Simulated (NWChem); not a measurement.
```tsv
	SMILES	formula	geometry optimised at
A	CB	CH5B	B3LYP/6-31G* (spherical d)
B	c1c2nsnc2ccc1	C6H4N2S	PBE0/def2-SVP
C	c1cnc(-c2cccs2)nc1	C8H6N2S	PBE0/def2-SVP
D	[SH][GaH][SH]	GaH3S2	PBE0/def2-SVP
```

Q: Rank by dipole moment, lowest first, as NWChem gives it at PBE/6-31G*. Flexible species stand in one conformer each, which need not be the lowest.

A: A (0.80 D), C (1.12 D), B (1.84 D), D (2.36 D)
